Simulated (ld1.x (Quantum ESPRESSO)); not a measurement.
**Building the ultrasoft potential for gold (Au) (PBE, scalar-relativistic).**

```
Element                 : gold (Au)
Generator               : ld1.x (Quantum ESPRESSO) 7.5
Type                    : ultrasoft
Functional              : PBE
Relativity              : scalar-relativistic
Frozen core             : [Kr] 4d10 4f14
Valence charge          : 19
Reference configuration : 5s2 5p6 5d10 6s0 6p0 (charge +1)
Partial waves           : 5s (bound): rcut 1.20, rcutus 1.50 bohr; 6s (bound, empty): rcut 1.20, rcutus 1.50 bohr; 5p (bound): rcut 1.40, rcutus 1.50 bohr; 6p (bound, empty): rcut 1.40, rcutus 1.50 bohr; 5d (bound): rcut 1.50, rcutus 1.70 bohr; 5d channel at -0.6 Ry: rcut 1.50, rcutus 1.70 bohr
Local potential         : all-electron potential smoothed inside 1.65 bohr (lloc = -1)
Core correction         : Bessel-smoothed model core inside 0.95 bohr
Augmentation charge     : built from norm-conserving waves at rcut, not smoothed further
```

(1) Is the overlap operator S = 1 + Σ q|β⟩⟨β| positive definite (Bessel basis up to 400 Ry)?

A Bessel basis up to 400 Ry misses an occupied level by 2.12 Ry, so cutoffs and ghosts were not judged. The potential misses its own reference levels by up to 2.6 eV, so it is not fit for use.

## Answers

(1) Yes: its lowest eigenvalue is 0.12 (s channel).

Its largest configuration-test error is -1768 meV (5s2 5p6 5d10 6s1 6p0), which is poor. Test run stopped at test 2 of 7 (negative rho).

Time and hardware: the run behind this took 3.4 s on one thread (processor not recorded).
